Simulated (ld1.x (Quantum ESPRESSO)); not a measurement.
# Building the TM potential for iodine (LDA (PZ), fully relativistic).

Input for ld1.x (Quantum ESPRESSO) 7.5:

```
&input
   title='I', zed=53., rel=2, dft='PZ', iswitch=3,
   config='[Kr] 4d10 5s2 5p3', rel_dist='average',
   nld=3, rlderiv=1.70, eminld=-5.0, emaxld=5.0, deld=0.02
 /
 &inputp
   pseudotype=2, tm=.true., lloc=-1, rcloc=1.25,
   nlcc=.true., new_core_ps=.true., rcore=0.80,
   file_pseudopw='I.UPF', file_wfcaegen='ae.wfc', file_wfcncgen='nc.wfc', file_beta='beta', file_chi='chi'
 /
2
5S  1  0   2.00   0.00  1.50  1.50  0.0
5P  2  1   3.00   0.00  1.55  1.55  0.0
 &test
   configts(1)='5s2 5p3'
 /
```

Command:

```bash
ld1.x < I.in > I.out
```

Output (shortened: banner, matrices, multipoles, cross overlaps and the repeated all-electron block are left out):

```
Program LD1 v.7.5
     --------------------------- All-electron run ----------------------------

     I
     dirac relativistic calculation

     atomic number is 53.00
     dft =PZ   lsd =0 sic =0 latt =0  beta=0.20 tr2=1.0E-14
     Exchange-correlation= PZ
                           (   1   1   0   0   0   0   0)
     mesh =1247 r(mesh) =  99.95380 a.u. xmin = -7.00 dx = 0.01250
     1 Ry =  13.60569312 eV, c = 137.03599908

     n l j   nl                  e(Ry)          e(Ha)          e(eV)
     Spin orbit split results
     1 0 0.5 1S 1( 2.00)     -2421.4083     -1210.7041    -32944.9381
     2 0 0.5 2S 1( 2.00)      -375.3451      -187.6726     -5106.8307
     2 1 0.5 2P 1( 2.00)      -352.4355      -176.2178     -4795.1295
     2 1 1.5 2P 1( 4.00)      -330.5083      -165.2542     -4496.7946
     3 0 0.5 3S 1( 2.00)       -76.9297       -38.4649     -1046.6821
     3 1 0.5 3P 1( 2.00)       -67.4414       -33.7207      -917.5865
     3 1 1.5 3P 1( 4.00)       -63.3165       -31.6582      -861.4642
     4 0 0.5 4S 1( 2.00)       -14.7311        -7.3656      -200.4270
     4 1 0.5 4P 1( 2.00)       -11.4159        -5.7079      -155.3209
     4 1 1.5 4P 1( 4.00)       -10.6038        -5.3019      -144.2715
     3 2 1.5 3D 1( 4.00)       -46.5355       -23.2678      -633.1478
     3 2 2.5 3D 1( 6.00)       -45.6671       -22.8336      -621.3326
     4 2 1.5 4D 1( 4.00)        -5.2657        -2.6328       -71.6429
     4 2 2.5 4D 1( 6.00)        -5.1383        -2.5692       -69.9105
     5 0 0.5 5S 1( 2.00)        -2.6679        -1.3340       -36.2988
     5 1 0.5 5P 1( 1.00)        -1.8845        -0.9423       -25.6403
     5 1 1.5 5P 1( 2.00)        -1.7869        -0.8934       -24.3116
     Averaged results
     1 0     1S 1( 2.00)     -2421.4083     -1210.7041    -32944.9381
     2 0     2S 1( 2.00)      -375.3451      -187.6726     -5106.8307
     2 1     2P 1( 6.00)      -337.8174      -168.9087     -4596.2395
     3 0     3S 1( 2.00)       -76.9297       -38.4649     -1046.6821
     3 1     3P 1( 6.00)       -64.6914       -32.3457      -880.1716
     4 0     4S 1( 2.00)       -14.7311        -7.3656      -200.4270
     4 1     4P 1( 6.00)       -10.8745        -5.4372      -147.9546
     3 2     3D 1(10.00)       -46.0145       -23.0072      -626.0587
     4 2     4D 1(10.00)        -5.1893        -2.5946       -70.6034
     5 0     5S 1( 2.00)        -2.6679        -1.3340       -36.2988
     5 1     5P 1( 3.00)        -1.8194        -0.9097       -24.7545

     final scf error:  8.6E-15 reached in  24 iterations

     Etot =  -14224.162536 Ry,   -7112.081268 Ha, -193529.590391 eV

     Ekin =   15073.859083 Ry,    7536.929542 Ha,  205090.300868 eV
     Encl =  -34506.362000 Ry,  -17253.181000 Ha, -469482.972165 eV
     Eh   =    5558.523588 Ry,    2779.261794 Ha,   75627.566157 eV
     Exc  =    -350.183207 Ry,    -175.091603 Ha,   -4764.485251 eV

     normalization and overlap integrals

     s(1S/1S) =  1.000000  <r> =   0.0272  <r2> =    0.0010  r(max) =   0.0175
     s(2S/2S) =  1.000000  <r> =   0.1168  <r2> =    0.0162  r(max) =   0.0995
     s(2P/2P) =  1.000000  <r> =   0.0985  <r2> =    0.0119  r(max) =   0.0765
     s(2P/2P) =  1.000000  <r> =   0.1042  <r2> =    0.0132  r(max) =   0.0814
     s(3S/3S) =  1.000000  <r> =   0.3143  <r2> =    0.1130  r(max) =   0.2879
     s(3P/3P) =  1.000000  <r> =   0.3043  <r2> =    0.1077  r(max) =   0.2738
     s(3P/3P) =  1.000000  <r> =   0.3159  <r2> =    0.1158  r(max) =   0.2843
     s(4S/4S) =  1.000000  <r> =   0.7399  <r2> =    0.6190  r(max) =   0.6820
     s(4P/4P) =  1.000000  <r> =   0.7724  <r2> =    0.6804  r(max) =   0.6992
     s(4P/4P) =  1.000000  <r> =   0.8010  <r2> =    0.7316  r(max) =   0.7259
     s(3D/3D) =  1.000000  <r> =   0.2866  <r2> =    0.0974  r(max) =   0.2299
     s(3D/3D) =  1.000000  <r> =   0.2903  <r2> =    0.0997  r(max) =   0.2327
     s(4D/4D) =  1.000000  <r> =   0.9128  <r2> =    0.9752  r(max) =   0.7728
     s(4D/4D) =  1.000000  <r> =   0.9242  <r2> =    0.9998  r(max) =   0.7825
     s(5S/5S) =  1.000000  <r> =   1.8705  <r2> =    3.9333  r(max) =   1.6565
     s(5P/5P) =  1.000000  <r> =   2.1467  <r2> =    5.2095  r(max) =   1.8771
     s(5P/5P) =  1.000000  <r> =   2.2275  <r2> =    5.6052  r(max) =   1.9488

     ------------------------ End of All-electron run ------------------------

     --------------------- Generating NC pseudopotential ---------------------

      Generating local potential from pseudized AE potential:
      Matching radius rcloc =   1.2500

      Local pseudo, rcloc= 1.258 Estimated cut-off energy=    15.25 Ry

      Computing core charge for nlcc:

       r > 0.80 : true rho core
      Core charge pseudized with two Bessel functions
      Integrated core pseudo-charge :  22.76

     Fully relativistic calculation: |psi|^2

     Wfc 5S LC norm =  0.99986923 SC norm =  0.00012258 missing  0.00000818

     Wfc 5P LC norm =  0.99990078 SC norm =  0.00009829 missing  0.00000093

     Wfc 5P LC norm =  0.99990737 SC norm =  0.00007928 missing  0.00001336

      Wfc   5S  rcut= 1.499  Using Troullier-Martins method

      Wfc   5P  rcut= 1.537  Using Troullier-Martins method

      Wfc   5P  rcut= 1.537  Using Troullier-Martins method

     ------------------- End of pseudopotential generation -------------------

     Computing logarithmic derivative in   1.70912
     Computing logarithmic derivative in   1.70912
     Computing the partial wave expansion
     R is outside the sphere for l=    0 j= 0.50
     R is outside the sphere for l=    1 j= 0.50
     R is outside the sphere for l=    1 j= 1.50

     ---------------------- Testing the pseudopotential ----------------------

     I
     dirac relativistic calculation

     atomic number is 53.00   valence charge is  7.00
     dft =PZ   lsd =0 sic =0 latt =0  beta=0.20 tr2=1.0E-14
     mesh =1247 r(mesh) =  99.95380 xmin = -7.00 dx = 0.01250

     n l  j  nl             e AE (Ry)       e PS (Ry)    De AE-PS (Ry)
     1 0 0.5 5S   1( 2.00)       -2.66791       -2.66792        0.00000
     2 1 0.5 5P   1( 1.00)       -1.88453       -1.88449       -0.00004
     2 1 1.5 5P   1( 2.00)       -1.78687       -1.78686       -0.00000

     eps = 1.5E-17  iter =  6

     Etot =  -14224.162536 Ry,   -7112.081268 Ha, -193529.590391 eV
     Etotps =   -75.916441 Ry,     -37.958220 Ha,   -1032.895799 eV

     Ekin =       5.530904 Ry,       2.765452 Ha,      75.251786 eV
     Encl =     -39.471325 Ry,     -19.735662 Ha,    -537.034732 eV
     Ehrt =      10.834175 Ry,       5.417088 Ha,     147.406463 eV
     Ecxc =     -59.492357 Ry,     -29.746179 Ha,    -809.434758 eV
     (Ecc =     -54.894771 Ry,     -27.447386 Ha,    -746.881411 eV)
     Epseu=       6.682162 Ry,       3.341081 Ha,      90.915442 eV

     ---------------------- End of pseudopotential test ----------------------
```

Note: ghost states, extra bound levels that the all-electron valence spectrum of the same l lacks: s at -169.8 eV, d at -45.1 eV, p3/2 at -41.1 eV, p1/2 at -36.3 eV. A true bound ghost makes a file unfit for plane-wave use.

Generation and configuration tests took about 2.5 s on one core of a shared server CPU.
